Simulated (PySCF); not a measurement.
PySCF input for HSSi, SMILES [Si]=[SH+] (connectivity only; charge and spin as stated), charge +1, multiplicity 1, M06-2X/def2-TZVPD. Geometry optimised at PBE0-D3(BJ)/def2-TZVP. The isomer is the one that the SMILES or the coordinates give; other isomers of the formula were not compared.

```python
import numpy as np
from pyscf import gto, scf, dft, lo
from pyscf.data import radii
from pyscf.prop.polarizability import rks as pol

mol = gto.M(
    atom='''
    Si   -0.00155050    1.12295544    0.00000000
    S    -0.07894358   -0.92682398    0.00000000
    H     1.28480436   -0.89219251    0.00000000
    ''',
    basis='def2-TZVPD',
    charge=1,
    spin=0,
    symmetry=True,
    max_memory=1600,
    verbose=4,
)
mf = dft.RKS(mol, xc='m06-2x').density_fit(auxbasis='def2-universal-jkfit')
mf.grids.level = 4
mf.conv_tol = 1e-10
mf.max_cycle = 100
mf.kernel()
mf.analyze()

dm = mf.make_rdm1()
dma, dmb = (dm[0], dm[1]) if dm.ndim == 3 else (dm / 2, dm / 2)
S, Zs, sl = mol.intor('int1e_ovlp'), mol.atom_charges(), mol.aoslice_by_atom()[:, 2:]
def atom_sum(d, blocks=sl):
    return np.array([d[p0:p1].sum() for p0, p1 in blocks])
pop = {'Mulliken': (atom_sum(np.diag(dma @ S)), atom_sum(np.diag(dmb @ S)))}
for name, c in (('lowdin', lo.orth_ao(mol, 'lowdin', pre_orth_ao=None)), ('meta_lowdin', lo.orth_ao(mol, 'meta_lowdin'))):
    c = S @ c
    pop[name] = (atom_sum(np.diag(c.T @ dma @ c)), atom_sum(np.diag(c.T @ dmb @ c)))
orbo = mf.mo_coeff[:, mf.mo_occ > 0]
c = S @ lo.vec_lowdin(lo.iao.iao(mol, orbo), S)
ref = lo.iao.reference_mol(mol).aoslice_by_atom()[:, 2:]
pop['IAO'] = (atom_sum(np.diag(c.T @ dma @ c), ref), atom_sum(np.diag(c.T @ dmb @ c), ref))
for name, (a, b) in pop.items():
    print(name, 'charges', (Zs - a - b).round(4), 'spin', (a - b).round(4))
PS, RS = (dma + dmb) @ S, (dma - dmb) @ S
mayer = np.array([[(PS[a:b, c:d] * PS[c:d, a:b].T + RS[a:b, c:d] * RS[c:d, a:b].T).sum() for c, d in sl] for a, b in sl])
c = S @ lo.orth_ao(mol, 'lowdin', pre_orth_ao=None)
wa, wb = c.T @ dma @ c, c.T @ dmb @ c
wiberg = np.array([[2 * (wa[a:b, e:f]**2 + wb[a:b, e:f]**2).sum() for e, f in sl] for a, b in sl])
for i in range(mol.natm):
    for j in range(i):
        if max(mayer[i, j], wiberg[i, j]) > 0.1:
            print(f'bond order {mol.atom_symbol(j)}{j + 1}-{mol.atom_symbol(i)}{i + 1}: Mayer {mayer[i, j]:.3f}, Wiberg (Lowdin) {wiberg[i, j]:.3f}')
# multipoles about the centre of nuclear charge
Zn = np.array([gto.charge(mol.atom_pure_symbol(i)) for i in range(mol.natm)])
O = Zn @ mol.atom_coords() / Zn.sum()
R = mol.atom_coords() - O
with mol.with_common_orig(O):
    r, rr = mol.intor('int1e_r'), mol.intor('int1e_rr').reshape(3, 3, mol.nao, mol.nao)
dip = (Zs @ R - np.einsum('xij,ij->x', r, dma + dmb)) * 2.541746473
q2 = np.einsum('a,ax,ay->xy', Zs, R, R) - np.einsum('xyij,ij->xy', rr, dma + dmb)
quad = (1.5 * q2 - 0.5 * np.trace(q2) * np.eye(3)) * 1.3450342
print('dipole / D', dip.round(4), 'traceless quadrupole (Buckingham) / D A', quad.round(4))
# charges fitted to the electrostatic potential on shells of 1.4 to 2.0 van der Waals radii
rv = radii.VDW[Zn]
leb = dft.LebedevGrid.MakeAngularGrid(50)[:, :3]
pts = np.vstack([p for s in (1.4, 1.6, 1.8, 2.0) for i in range(mol.natm) for p in [mol.atom_coord(i) + s * rv[i] * leb]
                 for p in [p[(np.linalg.norm(p[:, None] - mol.atom_coords(), axis=2) >= s * rv - 1e-6).all(1)]]])
A = 1 / np.linalg.norm(pts[:, None] - mol.atom_coords(), axis=2)
V = A @ Zs - np.hstack([np.einsum('gij,ij->g', mol.intor('int1e_grids', grids=p), dma + dmb) for p in np.array_split(pts, 40)])
n = mol.natm
esp = np.linalg.solve(np.block([[A.T @ A, np.ones((n, 1))], [np.ones((1, n)), np.zeros((1, 1))]]), np.r_[A.T @ V, mol.charge])[:n]
print('ESP charges', esp.round(4))
p = pol.Polarizability(mf)
p.max_cycle_cphf = 60
try:
    alpha = p.polarizability()
except RuntimeError as err:
    print('polarisability failed:', err)
```

Program output:

```
PySCF version 2.14.0

[INPUT] verbose = 4
[INPUT] num. atoms = 3
[INPUT] num. electrons = 30
[INPUT] charge = 1
[INPUT] spin (= nelec alpha-beta = 2S) = 0
[INPUT] symmetry True subgroup None
[INPUT] Mole.unit = angstrom
[INPUT] Symbol           X                Y                Z      unit          X                Y                Z       unit  Magmom
[INPUT]  1 Si    -0.001550500000   1.122955440000   0.000000000000 AA   -0.002930020356   2.122078231690   0.000000000000 Bohr   0.0
[INPUT]  2 S     -0.078943580000  -0.926823980000   0.000000000000 AA   -0.149181745493  -1.751443487879   0.000000000000 Bohr   0.0
[INPUT]  3 H      1.284804360000  -0.892192510000   0.000000000000 AA    2.427928364047  -1.685999494288   0.000000000000 Bohr   0.0

nuclear repulsion = 67.0926935721536
point group symmetry = Cs
symmetry origin: [ 4.87671258e-09 -1.82876728e-09  0.00000000e+00]
symmetry axis x: [ 1.00000000e+00 -9.07678467e-10  0.00000000e+00]
symmetry axis y: [9.07678467e-10 1.00000000e+00 0.00000000e+00]
symmetry axis z: [0. 0. 1.]
num. orbitals of irrep A' = 67
num. orbitals of irrep A" = 31
number of shells = 36
number of NR pGTOs = 152
number of NR cGTOs = 98
basis = def2-TZVPD
ecp = {}


[settings echo left out]
init E= -688.270638604084
HOMO (A') = -0.290340295931774  LUMO (A') = -0.104858392866035  gap/eV = 5.04722
cycle= 1 E= -687.903115307979  delta_E= 0.368  |g|= 0.333  |ddm|=  1.3
HOMO (A") = -0.583637715372308  LUMO (A') = -0.379999180213151  gap/eV = 5.54129
cycle= 2 E= -687.906330864635  delta_E= -0.00322  |g|= 0.376  |ddm|= 0.917
HOMO (A') = -0.59370319552476  LUMO (A') = -0.329679963514558  gap/eV = 7.18444
cycle= 3 E= -687.951869534484  delta_E= -0.0455  |g|= 0.0511  |ddm|= 0.403
HOMO (A') = -0.581330649820213  LUMO (A') = -0.318409870099664  gap/eV = 7.15444
cycle= 4 E= -687.952448874396  delta_E= -0.000579  |g|= 0.0126  |ddm|= 0.0826
HOMO (A') = -0.581042117146556  LUMO (A') = -0.316444905451835  gap/eV = 7.20006
cycle= 5 E= -687.952492471179  delta_E= -4.36e-05  |g|= 0.00239  |ddm|= 0.0155
HOMO (A') = -0.580980957533178  LUMO (A') = -0.316281650154888  gap/eV = 7.20284
cycle= 6 E= -687.952496117387  delta_E= -3.65e-06  |g|= 0.000951  |ddm|= 0.00534
HOMO (A') = -0.581032237176043  LUMO (A') = -0.31630055002098  gap/eV = 7.20372
cycle= 7 E= -687.952496584559  delta_E= -4.67e-07  |g|= 0.000258  |ddm|= 0.00125
HOMO (A') = -0.581061042814412  LUMO (A') = -0.31631158559134  gap/eV = 7.20420
cycle= 8 E= -687.952496642684  delta_E= -5.81e-08  |g|= 0.000105  |ddm|= 0.000533
HOMO (A') = -0.581052088331401  LUMO (A') = -0.316298207899845  gap/eV = 7.20432
cycle= 9 E= -687.952496649338  delta_E= -6.65e-09  |g|= 1.99e-05  |ddm|= 0.000158
HOMO (A') = -0.581052849263283  LUMO (A') = -0.316298178982599  gap/eV = 7.20434
cycle= 10 E= -687.952496649958  delta_E= -6.21e-10  |g|= 5.55e-06  |ddm|= 7.04e-05
HOMO (A') = -0.581052190405977  LUMO (A') = -0.316296972177085  gap/eV = 7.20436
cycle= 11 E= -687.952496649988  delta_E= -3e-11  |g|= 2e-06  |ddm|= 1.72e-05
HOMO (A') = -0.581052146902156  LUMO (A') = -0.316297247242684  gap/eV = 7.20435
Extra cycle  E= -687.952496649989  delta_E= -6.82e-13  |g|= 2.17e-06  |ddm|= 4.44e-06
converged SCF energy = -687.952496649989
**** SCF Summaries ****
Total Energy =                        -687.952496649988916
Nuclear Repulsion Energy =              67.092693572153649
One-electron Energy =                -1077.111822193291800
Two-electron Energy =                  322.066631971149206
Two-electron Coulomb Energy =          368.701146014212100
DFT Exchange-Correlation Energy =      -46.634514043062872
HOMO-LUMO gap [eV] =                     7.204347775320264
Wave-function symmetry = A'
occupancy for each irrep:     A'   A"
                              12    3
**** MO energy ****
MO #1 (A' #1), energy= -90.1607440844255 occ= 2
MO #2 (A' #2), energy= -67.3538356361232 occ= 2
MO #3 (A' #3), energy= -8.52072198905384 occ= 2
MO #4 (A' #4), energy= -6.43900241784958 occ= 2
MO #5 (A' #5), energy= -6.43707572909601 occ= 2
MO #6 (A" #1), energy= -6.43657261528696 occ= 2
MO #7 (A' #6), energy= -5.88484439306754 occ= 2
MO #8 (A' #7), energy= -4.1922979447257 occ= 2
MO #9 (A" #2), energy= -4.19071528515291 occ= 2
MO #10 (A' #8), energy= -4.18814292344574 occ= 2
MO #11 (A' #9), energy= -1.08181839798555 occ= 2
MO #12 (A' #10), energy= -0.775401486795943 occ= 2
MO #13 (A' #11), energy= -0.706616446940316 occ= 2
MO #14 (A" #3), energy= -0.587870396552361 occ= 2
MO #15 (A' #12), energy= -0.581052146902156 occ= 2
MO #16 (A' #13), energy= -0.316297247242684 occ= 0
MO #17 (A" #4), energy= -0.296578419252235 occ= 0
MO #18 (A' #14), energy= -0.183839317331504 occ= 0
MO #19 (A' #15), energy= -0.167590952706319 occ= 0
MO #20 (A' #16), energy= -0.119282957363111 occ= 0
MO #21 (A' #17), energy= -0.104910824728661 occ= 0
MO #22 (A" #5), energy= -0.100390906375784 occ= 0
MO #23 (A" #6), energy= -0.0937606269249864 occ= 0
MO #24 (A' #18), energy= -0.0852475701084813 occ= 0
MO #25 (A' #19), energy= -0.0735694409313301 occ= 0
MO #26 (A' #20), energy= -0.0585781874164975 occ= 0
MO #27 (A" #7), energy= -0.0449734686245158 occ= 0
MO #28 (A' #21), energy= -0.0258636546871287 occ= 0
MO #29 (A' #22), energy= 0.00467601789578359 occ= 0
MO #30 (A" #8), energy= 0.00655324942099966 occ= 0
MO #31 (A' #23), energy= 0.0130140749096212 occ= 0
MO #32 (A" #9), energy= 0.0262241309401432 occ= 0
MO #33 (A' #24), energy= 0.0398187560595744 occ= 0
MO #34 (A' #25), energy= 0.0613790929910499 occ= 0
MO #35 (A' #26), energy= 0.0700612766741218 occ= 0
MO #36 (A" #10), energy= 0.08462808987837 occ= 0
MO #37 (A' #27), energy= 0.108547420755636 occ= 0
MO #38 (A" #11), energy= 0.112425509891091 occ= 0
MO #39 (A' #28), energy= 0.12546533613526 occ= 0
MO #40 (A" #12), energy= 0.12613519870906 occ= 0
MO #41 (A' #29), energy= 0.152938171160326 occ= 0
MO #42 (A' #30), energy= 0.171077829744685 occ= 0
MO #43 (A' #31), energy= 0.183414340753268 occ= 0
MO #44 (A" #13), energy= 0.184636340629872 occ= 0
MO #45 (A' #32), energy= 0.21858590538055 occ= 0
MO #46 (A' #33), energy= 0.26635111591284 occ= 0
MO #47 (A" #14), energy= 0.31401183576139 occ= 0
MO #48 (A" #15), energy= 0.32102878324205 occ= 0
MO #49 (A' #34), energy= 0.32123022351815 occ= 0
MO #50 (A' #35), energy= 0.363748251868013 occ= 0
MO #51 (A' #36), energy= 0.369673546589362 occ= 0
MO #52 (A" #16), energy= 0.379804473177247 occ= 0
MO #53 (A' #37), energy= 0.407280940022726 occ= 0
MO #54 (A' #38), energy= 0.51583417294438 occ= 0
MO #55 (A' #39), energy= 0.572020353384882 occ= 0
MO #56 (A' #40), energy= 0.768446763447665 occ= 0
MO #57 (A" #17), energy= 0.769993726890761 occ= 0
MO #58 (A" #18), energy= 0.772280951299192 occ= 0
MO #59 (A' #41), energy= 0.785963396438978 occ= 0
MO #60 (A' #42), energy= 0.807154786966922 occ= 0
MO #61 (A" #19), energy= 0.817604722381158 occ= 0
MO #62 (A" #20), energy= 0.824483413387948 occ= 0
MO #63 (A' #43), energy= 0.824724323098063 occ= 0
MO #64 (A' #44), energy= 0.840222985940856 occ= 0
MO #65 (A' #45), energy= 0.885777380378457 occ= 0
MO #66 (A' #46), energy= 0.973904544949349 occ= 0
MO #67 (A" #21), energy= 0.978636018397051 occ= 0
MO #68 (A' #47), energy= 1.03372482621333 occ= 0
MO #69 (A' #48), energy= 1.06428914614895 occ= 0
MO #70 (A" #22), energy= 1.08770282065802 occ= 0
MO #71 (A" #23), energy= 1.23718838468884 occ= 0
MO #72 (A' #49), energy= 1.33636482633247 occ= 0
MO #73 (A' #50), energy= 1.38741381300724 occ= 0
MO #74 (A" #24), energy= 1.40647329889177 occ= 0
MO #75 (A' #51), energy= 1.42596812939179 occ= 0
MO #76 (A" #25), energy= 1.42682005036461 occ= 0
MO #77 (A' #52), energy= 1.42912660327254 occ= 0
MO #78 (A' #53), energy= 1.51573903019369 occ= 0
MO #79 (A" #26), energy= 1.53000202386892 occ= 0
MO #80 (A' #54), energy= 1.60355216328684 occ= 0
MO #81 (A" #27), energy= 1.69248179916074 occ= 0
MO #82 (A' #55), energy= 1.74848942312079 occ= 0
MO #83 (A' #56), energy= 1.75872670634389 occ= 0
MO #84 (A' #57), energy= 1.88454903715927 occ= 0
MO #85 (A" #28), energy= 1.92732344367805 occ= 0
MO #86 (A" #29), energy= 1.95772859905045 occ= 0
MO #87 (A' #58), energy= 2.06623158479371 occ= 0
MO #88 (A' #59), energy= 2.26145030598762 occ= 0
MO #89 (A' #60), energy= 2.54230569187872 occ= 0
MO #90 (A' #61), energy= 2.74277042936438 occ= 0
MO #91 (A" #30), energy= 5.82907133304095 occ= 0
MO #92 (A' #62), energy= 5.83911802026973 occ= 0
MO #93 (A' #63), energy= 6.10745518556787 occ= 0
MO #94 (A" #31), energy= 8.77197035210403 occ= 0
MO #95 (A' #64), energy= 8.86643291064619 occ= 0
MO #96 (A' #65), energy= 8.88614430247126 occ= 0
MO #97 (A' #66), energy= 10.0040648429679 occ= 0
MO #98 (A' #67), energy= 18.9786491354082 occ= 0
 ** Mulliken pop on meta-lowdin orthogonal AOs  **
 ** Mulliken pop  **
pop of  0 Si 1s           1.99999
pop of  0 Si 2s           1.99970
pop of  0 Si 3s           1.84744
pop of  0 Si 4s           0.00696
pop of  0 Si 5s           0.00055
pop of  0 Si 6s           0.00055
pop of  0 Si 2px          1.99990
pop of  0 Si 2py          1.99995
pop of  0 Si 2pz          1.99993
pop of  0 Si 3px          0.09529
pop of  0 Si 3py          0.80770
pop of  0 Si 3pz          0.34877
pop of  0 Si 4px          0.00429
pop of  0 Si 4py          0.01335
pop of  0 Si 4pz          0.00452
pop of  0 Si 5px          0.00036
pop of  0 Si 5py          0.00052
pop of  0 Si 5pz          0.00020
pop of  0 Si 6px          0.00001
pop of  0 Si 6py          0.00004
pop of  0 Si 6pz          0.00001
pop of  0 Si 3dxy         0.00504
pop of  0 Si 3dyz         0.01717
pop of  0 Si 3dz^2        0.00466
pop of  0 Si 3dxz         0.00001
pop of  0 Si 3dx2-y2      0.01230
pop of  0 Si 4dxy         0.00201
pop of  0 Si 4dyz         0.00058
pop of  0 Si 4dz^2        0.00009
pop of  0 Si 4dxz         0.00004
pop of  0 Si 4dx2-y2      0.00022
pop of  0 Si 5dxy         0.00110
pop of  0 Si 5dyz         0.00045
pop of  0 Si 5dz^2        0.00023
pop of  0 Si 5dxz         0.00000
pop of  0 Si 5dx2-y2      0.00060
pop of  0 Si 4f-3         0.00039
pop of  0 Si 4f-2         0.00001
pop of  0 Si 4f-1         0.00049
pop of  0 Si 4f+0         0.00052
pop of  0 Si 4f+1         0.00008
pop of  0 Si 4f+2         0.00055
pop of  0 Si 4f+3         0.00069
pop of  1 S 1s            1.99999
pop of  1 S 2s            1.99973
pop of  1 S 3s            1.70817
pop of  1 S 4s            0.00201
pop of  1 S 5s            0.00108
pop of  1 S 6s            0.00024
pop of  1 S 2px           1.99994
pop of  1 S 2py           1.99996
pop of  1 S 2pz           1.99996
pop of  1 S 3px           1.17967
pop of  1 S 3py           1.41544
pop of  1 S 3pz           1.60726
pop of  1 S 4px           0.01020
pop of  1 S 4py           0.00748
pop of  1 S 4pz           0.00139
pop of  1 S 5px           0.00017
pop of  1 S 5py           0.00039
pop of  1 S 5pz           0.00087
pop of  1 S 6px           0.00005
pop of  1 S 6py           0.00038
pop of  1 S 6pz           0.00037
pop of  1 S 7px           0.00002
pop of  1 S 7py           0.00026
pop of  1 S 7pz           0.00007
pop of  1 S 3dxy          0.00736
pop of  1 S 3dyz          0.01276
pop of  1 S 3dz^2         0.00983
pop of  1 S 3dxz          0.00180
pop of  1 S 3dx2-y2       0.01890
pop of  1 S 4dxy          0.00068
pop of  1 S 4dyz          0.00066
pop of  1 S 4dz^2         0.00053
pop of  1 S 4dxz          0.00017
pop of  1 S 4dx2-y2       0.00081
pop of  1 S 5dxy          0.00003
pop of  1 S 5dyz          0.00018
pop of  1 S 5dz^2         0.00010
pop of  1 S 5dxz          0.00000
pop of  1 S 5dx2-y2       0.00006
pop of  1 S 4f-3          0.00041
pop of  1 S 4f-2          0.00000
pop of  1 S 4f-1          0.00086
pop of  1 S 4f+0          0.00074
pop of  1 S 4f+1          0.00055
pop of  1 S 4f+2          0.00013
pop of  1 S 4f+3          0.00014
pop of  2 H 1s            0.81134
pop of  2 H 2s            0.00893
pop of  2 H 3s            0.00155
pop of  2 H 2px           0.00465
pop of  2 H 2py           0.00123
pop of  2 H 2pz           0.00077
pop of  2 H 3px           0.00040
pop of  2 H 3py           0.00195
pop of  2 H 3pz           0.00012
 [note: PySCF takes these on meta-Lowdin orbitals]
 ** Mulliken atomic charges  **
charge of    0Si =      0.82273
charge of    1S =      0.00821
charge of    2H =      0.16906

WARN: System has nonzero charge 1; the dipole moment is origin-dependent.
Location of origin: [0. 0. 0.]

Dipole moment(X, Y, Z, Debye):  0.79833,  2.44753,  0.00000
Mulliken charges [ 0.7971 -0.0848  0.2876] spin [0. 0. 0.]
lowdin charges [ 0.7264  0.4079 -0.1342] spin [0. 0. 0.]
meta_lowdin charges [0.8227 0.0082 0.1691] spin [0. 0. 0.]
IAO charges [ 0.8754 -0.0399  0.1645] spin [0. 0. 0.]
bond order Si1-S2: Mayer 1.582, Wiberg (Lowdin) 2.569
bond order Si1-H3: Mayer 0.058, Wiberg (Lowdin) 0.340
bond order S2-H3: Mayer 0.846, Wiberg (Lowdin) 1.293
dipole / D [0.7983 2.4475 0.    ] traceless quadrupole (Buckingham) / D A [[ 0.9424 -1.8889  0.    ]
 [-1.8889  4.4109  0.    ]
 [ 0.      0.     -5.3533]]
ESP charges [0.6998 0.1136 0.1866]
Isotropic polarizability 39.2971585479
Polarizability anisotropy 19.7219365914
```

Self-consistency was reached.
